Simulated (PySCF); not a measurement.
These are PBE-D3(BJ)/def2-TZVP // PBE-D3(BJ)/def2-SVP in PySCF values and carry that method's errors. All species are isolated molecules in the gas phase. One relaxed conformer stands for a flexible species; it need not be the lowest. 

Reference species: [Ni(formamidinato)2] (excited triplet) (neutral, multiplicity 3).

```json
{
  "coordination_number": "6",
  "charge on the central atom (Mulliken)": "0.28 e",
  "charge on the central atom (meta-Löwdin)": "0.81 e"
}
```

Changed species: [Fe(formamidinato)2] (triplet; the order of the spin states depends on the level) (M = Fe, multiplicity 3; the reference has M = Ni, multiplicity 3).

Problem. Give the shifts of the coordination number, charge on the central atom (Mulliken) and charge on the central atom (meta-Löwdin).

Solution. the coordination number hardly moves; the charge on the central atom (Mulliken) increases by 0.06 e, to 0.34 e; the charge on the central atom (meta-Löwdin) drops by 0.08 e, to 0.73 e.
